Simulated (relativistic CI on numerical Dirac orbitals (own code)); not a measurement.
# One change at a time: Fl LXVI

Base calculation: Dirac-Coulomb-Breit CI, KLI orbitals optimised for each configuration, QED by a radiative potential, unscaled Slater integrals.

CI space (outside the closed core [Ar] 3d10): 4s2.4p6.4d10.4f3, 4s2.4p6.4d9.4f4, 4s2.4p6.4d10.4f2.5s, 4s2.4p5.4d10.4f4, 4s2.4p6.4d10.4f.5s2, 4s2.4p6.4d10.4f2.5p, 4s2.4p4.4d10.4f5, 4s2.4p6.4d9.4f3.5s, 4s.4p6.4d10.4f4, 4s2.4p6.4d10.4f.5s.5p, 4s2.4p6.4d10.4f2.5d, 4s2.4p6.4d9.4f2.5s2, 4s2.4p6.4d9.4f3.5p, 4s2.4p6.4d10.4f.5s.5d, 4s2.4p6.4d10.4f.5p2, 4s2.4p6.4d10.4f2.5f, 4s2.4p6.4d10.4f2.5g, 4p6.4d10.4f5, 4s2.4p6.4d10.4f.5p.5d, 4s2.4p5.4d10.4f3.5s, 4s2.4p6.4d10.4f2.6s, 4s2.4p5.4d10.4f2.5s2, 4s2.4p6.4d10.4f.5d2, 4s2.4p6.4d10.4f2.6p, 4s2.4p6.4d10.4f2.6d, 4s2.4p6.4d10.4f2.6g, 4s.4p6.4d10.4f2.5s2, 4s2.4p6.4d10.4f2.7s, 4p6.4d10.4f4.5s. Levels of other configurations are missing.

Variants: (1) configuration mixing switched off. Shifts of the energy above 4s2.4p6.4d10.4f3 4I°_9/2, in cm⁻¹, for the lowest level and the first level of each name with at least 55 % of one term (blank where a level changes its place among those of its configuration and J or its character, or is not in the variant):

```csv
Level,Base,Δ(1)
4s2.4p6.4d10.4f3 4I°_9/2,0,0
4s2.4p6.4d10.4f3 4I°_11/2,375430,-538
4s2.4p6.4d10.4f3 2K°_13/2,452033,+94
4s2.4p6.4d10.4f3 4F°_5/2,455418,+1960
4s2.4p6.4d10.4f3 4G°_7/2,502299,+2779
4s2.4p6.4d10.4f3 4D°_1/2,525173,+3174
4s2.4p6.4d10.4f3 4I°_13/2,782653,-580
4s2.4p6.4d10.4f3 2H°_11/2,843026,+987
4s2.4p6.4d10.4f3 2D°_5/2,887182,+1670
4s2.4p6.4d10.4f3 2P°_1/2,910052,+1981
4s2.4p6.4d10.4f3 2I°_13/2,913064,+829
4s2.4p6.4d10.4f3 2L°_17/2,921981,+1412
```

At this charge energies of transitions that change n are usually good to better than 1 %, and those within a shell (Δn = 0) to a few per cent.

Ionisation energy from the two ground configurations alone: base 4402.39 eV.

LS names give the leading component of a level, which can be under half, so a name can repeat, a term be missing and a line seem to break the LS rules.

Cost: of two timed runs behind this, the shorter took 15 s of wall time and the longer 16 s, on one thread (processor not recorded).
